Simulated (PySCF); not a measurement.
**CH3F3GeO2Si**

CH3F3GeO2Si is a germylene (divalent Ge1, bonded to 2 O), neutral, singlet. The structure, one conformer, was relaxed in the gas phase by PBE0-D3(BJ)/def2-SVP. No frequency run checks that it is a minimum.

SMILES: C[O][Ge][O][Si](F)(F)F

| atom | x (Å) | y (Å) | z (Å) |
| --- | --- | --- | --- |
| Ge1 | 0.662 | 0.342 | -2.128 |
| O2 | 1.930 | 0.157 | -0.915 |
| C3 | 1.888 | -0.061 | 0.472 |
| O4 | -0.797 | 0.164 | -1.056 |
| Si5 | -2.002 | -0.016 | -0.023 |
| F6 | -1.477 | -0.248 | 1.475 |
| F7 | -2.945 | 1.272 | 0.013 |
| F8 | -2.911 | -1.277 | -0.391 |
| H9 | 2.409 | -1.001 | 0.713 |
| H10 | 0.860 | -0.119 | 0.861 |
| H11 | 2.414 | 0.759 | 0.989 |

Shieldings: GIAO PBE0/pcSseg-1. Shifts are against computed references at the same level: C TMS (σ 184.4 ppm), H TMS (σ 31.27 ppm), Si TMS (σ 352.0 ppm). Core levels by delta-SCF with SCAN, pcX-2 on the ionised atom and pcseg-1 elsewhere, spin-free X2C (2p3/2 is the spin-free 2p value less a third of a first-order spin-orbit splitting); from the vacuum level, for chosen atoms.

Question: Give the shieldings and core levels atom by atom.

Answer: 
| atoms | bonded to | σ (ppm) | δ (ppm) | core level (eV) |
| --- | --- | --- | --- | --- |
| Ge1 | 2 O | 1354.7 | - | - |
| O2 | 1 C + 1 Ge | 113.9 | - | 1s 538.12 |
| C3 | 1 O + 3 H | 130.5 | 53.9 | 1s 292.43 |
| O4 | 1 Ge + 1 Si | 175.6 | - | 1s 538.33 |
| Si5 | 3 F + 1 O | 461.5 | -109.5 | 2p3/2 110.24 |
| F6 | 1 Si | 344.8 | - | 1s 693.22 |
| F7 F8 | 1 Si | 336.1 | - | - |
| H9 H10 H11 | 1 C | 27.18 | 4.09 | - |

Values are those of this one static structure, with the three H of a rotating XH3 group averaged; atoms that internal rotation interchanges would show their mean in an NMR spectrum.

Question: By CAM-B3LYP/def2-SVPD (TDDFT singlets, Tamm-Dancoff triplets, ionisation by delta-SCF), where does absorption start, and what does vertical ionisation take?

Answer: The lowest singlet lies at 5.18 eV (f 0.041), the strongest of the first 6 at 7.45 eV (f 0.103), the lowest triplet at 3.76 eV; vertical ionisation takes 10.86 eV.

Shieldings and excitations lack spin-orbit coupling, which matters at and next to atoms heavier than Zn.

Run times: 3 timed runs behind this (inputs of 11 atoms) took 33 s to 5.8 min of wall time each, on one thread of Arm Neoverse V1. For example: PBE0/pcSseg-1 NMR shielding, 33 s; TDDFT CAM-B3LYP/def2-SVPD, 5.8 min. The times give a sense of scale, and aren't a controlled comparison. The hosts were shared, so the times are rough.
